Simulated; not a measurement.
Effect of the nuclear size on neutral berkelium, [Rn] 5f9 7s2. Calculated with a radial shooting solver on a logarithmic mesh with Libxc functionals: Dirac Kohn-Sham, exchange-only LDA, spin-unpolarised, spherical densities, finite nucleus; open shells are shared between the two j in proportion to 2j + 1; Fermi nuclear charge, rms radius 5.82 fm. The rms radius is varied about that value; shifts are against it.

rms radius (fm)  total energy shift (eV)  density at nucleus (e/bohr^3)  1s1/2 shift (meV)  2s1/2 shift (meV)  6s1/2 shift (meV)  6p1/2 shift (meV)  7s1/2 shift (meV)  5f7/2 shift (meV)  7p1/2 (empty) shift (meV)
5.036                               -148                      1.032e+07             -56300             -10000              -32.6              0.207              -1.44               4.49                      0.862
5.2803                              -102                      1.001e+07             -38900              -6930              -22.6              0.141             -0.993               3.11                      0.596
5.8153                                 0                      9.411e+06              0.000              0.000              0.000              0.000              0.000              0.000                      0.000
6.2689                              89.4                      8.967e+06              34100               6060               19.7             -0.116              0.868              -2.72                     -0.521
6.4317                               122                       8.82e+06              46500               8270               26.9             -0.157               1.18              -3.71                     -0.712

Slopes of the eigenvalues against <r^2> in GHz/fm^2, as finite differences over the two radii next to the reference (eigenvalue slopes, not the field-shift constants of lines): 1s1/2 1550000, 2s1/2 275000, 6s1/2 895, 6p1/2 -5.46, 7s1/2 39.4, 5f7/2 -123, 7p1/2 (empty) -23.7.

Timing: 5 timed runs behind this took 0.16 to 0.17 s of wall time each (median 0.17 s), on one thread (processor not recorded).
